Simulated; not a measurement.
## Nudged elastic band run: BClF2H4OSi

Input:

```yaml
crystal:
  periodic: [false, false, false]
  atoms:
    - { symbol: B, position_ang: [-0.724715, -1.159664, 0.71813] }
    - { symbol: Cl, position_ang: [-1.864943, -0.779022, -0.682874] }
    - { symbol: F, position_ang: [-0.144893, -2.372696, 0.644164] }
    - { symbol: F, position_ang: [-1.201188, -0.822668, 1.935566] }
    - { symbol: Si, position_ang: [0.531844, 1.080851, -0.849163] }
    - { symbol: O, position_ang: [0.475063, -0.091585, 0.444975] }
    - { symbol: H, position_ang: [1.821094, 1.759863, -0.531447] }
    - { symbol: H, position_ang: [0.615273, 0.365405, -2.139647] }
    - { symbol: H, position_ang: [-0.596283, 2.030266, -0.728829] }
    - { symbol: H, position_ang: [1.088847, -0.010751, 1.189026] }
basis:
  gaussian: { orbitals: def2-SVP }
hamiltonian:
  xc: pbe0
  dispersion: d4
neb:
  order_check: false
  images: 9
  f_tol: 0.05
  max_iterations: 58
  final_atoms:
    - { symbol: B, position_ang: [-0.14943204, -1.51749822, 1.05515685] }
    - { symbol: Cl, position_ang: [-1.67791909, 0.85695542, -0.21742199] }
    - { symbol: F, position_ang: [-0.28612572, -2.27895089, -0.01147827] }
    - { symbol: F, position_ang: [-1.01606582, -1.65019181, 2.04874107] }
    - { symbol: Si, position_ang: [0.05335319, 1.27271361, -1.29875968] }
    - { symbol: O, position_ang: [0.8981375, -0.67185158, 1.13039459] }
    - { symbol: H, position_ang: [1.02118054, 1.96677179, -0.40751998] }
    - { symbol: H, position_ang: [0.60407588, -0.0010681, -1.82653846] }
    - { symbol: H, position_ang: [-0.34038109, 2.17654433, -2.41505266] }
    - { symbol: H, position_ang: [0.89327565, -0.15342554, 1.94237953] }
  initial_path:
    images:
      - { positions_ang: [[-0.724715, -1.159664, 0.71813], [-1.864943, -0.779022, -0.682874], [-0.144893, -2.372696, 0.644164], [-1.201188, -0.822668, 1.935566], [0.531844, 1.080851, -0.849163], [0.475063, -0.091585, 0.444975], [1.821094, 1.759863, -0.531447], [0.615273, 0.365405, -2.139647], [-0.596283, 2.030266, -0.728829], [1.088847, -0.010751, 1.189026]] }
      - { positions_ang: [[-0.69504985, -1.18239016, 0.73874551], [-1.83201114, -0.68767208, -0.70012009], [-0.15776515, -2.39228769, 0.60296975], [-1.19521216, -0.87799804, 1.94489973], [0.50164598, 1.07073375, -0.88071738], [0.52730043, -0.1009894, 0.48762025], [1.79893994, 1.73164122, -0.56985336], [0.6092812, 0.32757206, -2.14405981], [-0.58751978, 2.0454206, -0.72374095], [1.03048953, 0.06596874, 1.24415736]] }
      - { positions_ang: [[-0.6653847, -1.20511632, 0.75936102], [-1.79907929, -0.59632216, -0.71736617], [-0.17063729, -2.41187937, 0.5617755], [-1.18923632, -0.93332809, 1.95423346], [0.47144797, 1.0606165, -0.91227176], [0.57953786, -0.1103938, 0.53026549], [1.77678588, 1.70341944, -0.60825973], [0.6032894, 0.28973912, -2.14847261], [-0.57875656, 2.0605752, -0.71865291], [0.97213206, 0.14268848, 1.29928872]] }
      - { positions_ang: [[-0.63571956, -1.22784248, 0.77997654], [-1.76614743, -0.50497224, -0.73461226], [-0.18350944, -2.43147106, 0.52058125], [-1.18326048, -0.98865813, 1.96356719], [0.44124995, 1.05049925, -0.94382615], [0.63177528, -0.11979821, 0.57291074], [1.75463182, 1.67519766, -0.64666609], [0.5972976, 0.25190618, -2.15288542], [-0.56999334, 2.07572981, -0.71356486], [0.9137746, 0.21940822, 1.35442007]] }
      - { positions_ang: [[-0.60605441, -1.25056864, 0.80059205], [-1.73321558, -0.41362232, -0.75185834], [-0.19638159, -2.45106274, 0.47938699], [-1.17728464, -1.04398818, 1.97290092], [0.41105193, 1.04038199, -0.97538053], [0.68401271, -0.12920261, 0.61555598], [1.73247777, 1.64697588, -0.68507246], [0.5913058, 0.21407324, -2.15729823], [-0.56123012, 2.09088441, -0.70847682], [0.85541713, 0.29612796, 1.40955143]] }
      - { positions_ang: [[-0.57638926, -1.2732948, 0.82120756], [-1.70028372, -0.3222724, -0.76910443], [-0.20925374, -2.47065443, 0.43819274], [-1.1713088, -1.09931822, 1.98223464], [0.38085392, 1.03026474, -1.00693491], [0.73625014, -0.13860701, 0.65820123], [1.71032371, 1.61875411, -0.72347882], [0.585314, 0.1762403, -2.16171103], [-0.5524669, 2.10603901, -0.70338877], [0.79705966, 0.3728477, 1.46468279]] }
      - { positions_ang: [[-0.49099782, -1.32213548, 0.86799742], [-1.6958108, -0.08642683, -0.65876794], [-0.22462813, -2.43231372, 0.34825854], [-1.1402602, -1.20949294, 1.99553593], [0.31535377, 1.07875452, -1.06529986], [0.76862761, -0.24525592, 0.7526399], [1.57249507, 1.68835764, -0.66028705], [0.58906637, 0.14077862, -2.09467652], [-0.51004974, 2.12014007, -1.04572155], [0.81630286, 0.26759305, 1.56022214]] }
      - { positions_ang: [[-0.40560637, -1.37097617, 0.91478727], [-1.69133787, 0.14941873, -0.54843145], [-0.24000253, -2.39397302, 0.25832434], [-1.10921161, -1.31966766, 2.00883722], [0.24985363, 1.12724429, -1.12366482], [0.80100508, -0.35190484, 0.84707857], [1.43466644, 1.75796118, -0.59709529], [0.59281875, 0.10531694, -2.027642], [-0.46763258, 2.13424114, -1.38805433], [0.83554606, 0.1623384, 1.65576149]] }
      - { positions_ang: [[-0.32021493, -1.41981685, 0.96157713], [-1.68686494, 0.3852643, -0.43809497], [-0.25537693, -2.35563231, 0.16839014], [-1.07816301, -1.42984237, 2.0221385], [0.18435348, 1.17573406, -1.18202977], [0.83338256, -0.45855375, 0.94151725], [1.29683781, 1.82756471, -0.53390352], [0.59657113, 0.06985526, -1.96060749], [-0.42521541, 2.1483422, -1.73038711], [0.85478925, 0.05708375, 1.75130083]] }
      - { positions_ang: [[-0.23482349, -1.46865754, 1.00836699], [-1.68239202, 0.62110986, -0.32775848], [-0.27075133, -2.3172916, 0.07845594], [-1.04711441, -1.54001709, 2.03543979], [0.11885334, 1.22422384, -1.24039473], [0.86576003, -0.56520267, 1.03595592], [1.15900917, 1.89716825, -0.47071175], [0.6003235, 0.03439358, -1.89357297], [-0.38279825, 2.16244326, -2.07271988], [0.87403245, -0.0481709, 1.84684018]] }
      - { positions_ang: [[-0.14943204, -1.51749822, 1.05515685], [-1.67791909, 0.85695542, -0.21742199], [-0.28612572, -2.27895089, -0.01147827], [-1.01606582, -1.65019181, 2.04874107], [0.05335319, 1.27271361, -1.29875968], [0.8981375, -0.67185158, 1.13039459], [1.02118054, 1.96677179, -0.40751998], [0.60407588, -0.0010681, -1.82653846], [-0.34038109, 2.17654433, -2.41505266], [0.89327565, -0.15342554, 1.94237953]] }
```

Command:

```bash
$ dft run input.yaml --threads 2 --pin off --max-ram 3072MiB --backend cpu --events-out ev --progress --plain --runs-dir out
```

Output, in part (warnings, iteration lines, the closing report on the highest movable image, with atoms numbered from 0):

```
NEB end point (image 0): max|allowed force component| = 1.203e-2 eV/Å (the criterion of neb.relax_end_points is 1.000e-2)
NEB end point (image 10): max|allowed force component| = 2.517e-2 eV/Å (the criterion of neb.relax_end_points is 1.000e-2)
NEB iter   1: max|band force component| = 6.361e0 eV/Å  barrier→ = 2.2219 eV  barrier← = 2.5186 eV  Δτ_max = 0.1981 Å  (295 SCF iters)
NEB iter   2: max|band force component| = 3.818e0 eV/Å  barrier→ = 1.0209 eV  barrier← = 1.3177 eV  Δτ_max = 0.1965 Å  (270 SCF iters)
NEB iter   3: max|band force component| = 4.623e0 eV/Å  barrier→ = 1.0427 eV  barrier← = 1.3395 eV  Δτ_max = 0.1000 Å  (281 SCF iters)
NEB iter   4: max|band force component| = 1.422e0 eV/Å  barrier→ = 0.6461 eV  barrier← = 0.9428 eV  Δτ_max = 0.2000 Å  (264 SCF iters)
NEB iter   5: max|band force component| = 5.882e-1 eV/Å  barrier→ = 0.5829 eV  barrier← = 0.8797 eV  Δτ_max = 0.2000 Å  (262 SCF iters)
NEB iter   6: max|band force component| = 5.126e-1 eV/Å  barrier→ = 0.6042 eV  barrier← = 0.9010 eV  Δτ_max = 0.1492 Å  (260 SCF iters)
NEB iter   7: max|band force component| = 4.158e-1 eV/Å  barrier→ = 0.6182 eV  barrier← = 0.9149 eV  CI = image 5  Δτ_max = 0.1674 Å  (267 SCF iters)
NEB iter   8: max|band force component| = 6.410e-1 eV/Å  barrier→ = 0.5791 eV  barrier← = 0.8758 eV  CI = image 5  Δτ_max = 0.0769 Å  (270 SCF iters)
NEB iter   9: max|band force component| = 2.963e-1 eV/Å  barrier→ = 0.5735 eV  barrier← = 0.8703 eV  CI = image 5  Δτ_max = 0.0429 Å  (272 SCF iters)
NEB iter  10: max|band force component| = 1.406e-1 eV/Å  barrier→ = 0.5705 eV  barrier← = 0.8672 eV  CI = image 5  Δτ_max = 0.0559 Å  (257 SCF iters)
NEB iter  11: max|band force component| = 1.685e-1 eV/Å  barrier→ = 0.5683 eV  barrier← = 0.8650 eV  CI = image 5  Δτ_max = 0.0280 Å  (262 SCF iters)
NEB iter  12: max|band force component| = 1.414e-1 eV/Å  barrier→ = 0.5662 eV  barrier← = 0.8629 eV  CI = image 5  Δτ_max = 0.0280 Å  (264 SCF iters)
NEB iter  13: max|band force component| = 8.664e-2 eV/Å  barrier→ = 0.5655 eV  barrier← = 0.8623 eV  CI = image 5  Δτ_max = 0.0280 Å  (267 SCF iters)
NEB iter  14: max|band force component| = 1.267e-1 eV/Å  barrier→ = 0.5642 eV  barrier← = 0.8610 eV  CI = image 5  Δτ_max = 0.0140 Å  (259 SCF iters)
NEB iter  15: max|band force component| = 5.845e-2 eV/Å  barrier→ = 0.5637 eV  barrier← = 0.8604 eV  CI = image 5  Δτ_max = 0.0280 Å  (242 SCF iters)
NEB iter  16: max|band force component| = 3.810e-2 eV/Å  barrier→ = 0.5627 eV  barrier← = 0.8595 eV  CI = image 5  Δτ_max = 0.0280 Å  (251 SCF iters)
NEB iter  17: max|band force component| = 5.187e-2 eV/Å  barrier→ = 0.5622 eV  barrier← = 0.8590 eV  CI = image 5  Δτ_max = 0.0560 Å  (31 SCF iters)
NEB iter  18: max|band force component| = 4.247e-2 eV/Å  barrier→ = 0.5621 eV  barrier← = 0.8588 eV  CI = image 5  Δτ_max = 0.0184 Å  (263 SCF iters)
NEB iter  19: max|band force component| = 5.032e-2 eV/Å  barrier→ = 0.5619 eV  barrier← = 0.8586 eV  CI = image 5  Δτ_max = 0.0560 Å  (31 SCF iters)
NEB iter  20: max|band force component| = 3.756e-2 eV/Å  barrier→ = 0.5619 eV  barrier← = 0.8586 eV  CI = image 5  Δτ_max = 0.0000 Å  (500 SCF iters)
Total energy: -28599.23445540 eV, -1051.0024809788 hartree
Atom 0 at    -0.533041    -1.171812     0.809018 Å, force     0.000509    -0.004911     0.011262 eV/Å
Atom 1 at    -1.727347    -0.126084    -0.446132 Å, force    -0.004507    -0.004374    -0.000862 eV/Å
Atom 2 at    -0.484648    -2.435491     0.379796 Å, force     0.003210     0.003105    -0.001242 eV/Å
Atom 3 at    -0.936210    -0.968390     2.073396 Å, force     0.000606    -0.000699    -0.005700 eV/Å
Atom 4 at     0.283222     1.008834    -0.900774 Å, force    -0.007364     0.004957    -0.009804 eV/Å
Atom 5 at     0.659543    -0.366221     0.464997 Å, force    -0.006603     0.001759     0.004556 eV/Å
Atom 6 at     1.207835     1.868655    -0.093056 Å, force     0.002735    -0.004775     0.002781 eV/Å
Atom 7 at     0.947202     0.240082    -1.979628 Å, force     0.000654    -0.000726     0.001813 eV/Å
Atom 8 at    -0.592072     2.040429    -1.542465 Å, force     0.006527     0.004147     0.000769 eV/Å
Atom 9 at     1.175615    -0.090003     1.234750 Å, force     0.004232     0.001517    -0.003573 eV/Å
Dipole moment:     0.465226     0.415614     0.033875 e Å
```

The forces met the threshold. The band force fell under the threshold earlier too, but the program's further tests of the path sent the band on. A vibrational analysis at the climbing image gives one clearly imaginary mode, 265i cm⁻¹: a first-order saddle point. The orbitals stay closed-shell, which can raise the energy where a bond breaks towards radicals; this wasn't checked here.

Final band (atoms are numbered from 1 in the order of the input):

```json
{"image": "0", "path coordinate (Å)": "0.00", "energy (kJ/mol)": "0.0", "B1–Cl2 (Å)": "1.85", "Si5–O6 (Å)": "1.75", "Cl2–Si5 (Å)": "3.04"}
{"image": "1", "path coordinate (Å)": "0.40", "energy (kJ/mol)": "0.6", "B1–Cl2 (Å)": "1.84", "Si5–O6 (Å)": "1.74", "Cl2–Si5 (Å)": "3.08"}
{"image": "2", "path coordinate (Å)": "0.79", "energy (kJ/mol)": "4.3", "B1–Cl2 (Å)": "1.84", "Si5–O6 (Å)": "1.75", "Cl2–Si5 (Å)": "3.11"}
{"image": "3", "path coordinate (Å)": "1.19", "energy (kJ/mol)": "18.5", "B1–Cl2 (Å)": "1.86", "Si5–O6 (Å)": "1.77", "Cl2–Si5 (Å)": "2.91"}
{"image": "4", "path coordinate (Å)": "1.59", "energy (kJ/mol)": "42.6", "B1–Cl2 (Å)": "1.91", "Si5–O6 (Å)": "1.83", "Cl2–Si5 (Å)": "2.62"}
{"image": "5", "path coordinate (Å)": "1.99", "energy (kJ/mol)": "54.2", "B1–Cl2 (Å)": "2.02", "Si5–O6 (Å)": "1.97", "Cl2–Si5 (Å)": "2.35"}
{"image": "6", "path coordinate (Å)": "2.56", "energy (kJ/mol)": "25.3", "B1–Cl2 (Å)": "2.36", "Si5–O6 (Å)": "2.39", "Cl2–Si5 (Å)": "2.15"}
{"image": "7", "path coordinate (Å)": "3.13", "energy (kJ/mol)": "-17.7", "B1–Cl2 (Å)": "2.73", "Si5–O6 (Å)": "2.85", "Cl2–Si5 (Å)": "2.09"}
{"image": "8", "path coordinate (Å)": "3.71", "energy (kJ/mol)": "-27.2", "B1–Cl2 (Å)": "3.03", "Si5–O6 (Å)": "3.17", "Cl2–Si5 (Å)": "2.08"}
{"image": "9", "path coordinate (Å)": "4.28", "energy (kJ/mol)": "-28.2", "B1–Cl2 (Å)": "3.07", "Si5–O6 (Å)": "3.20", "Cl2–Si5 (Å)": "2.08"}
{"image": "10", "path coordinate (Å)": "4.85", "energy (kJ/mol)": "-28.6", "B1–Cl2 (Å)": "3.10", "Si5–O6 (Å)": "3.22", "Cl2–Si5 (Å)": "2.08"}
```

The run took 6.3 min on 2 threads of Intel(R) Xeon(R) Platinum 8488C (Sapphire Rapids), with other jobs on the host, peak memory 0.3 GiB.
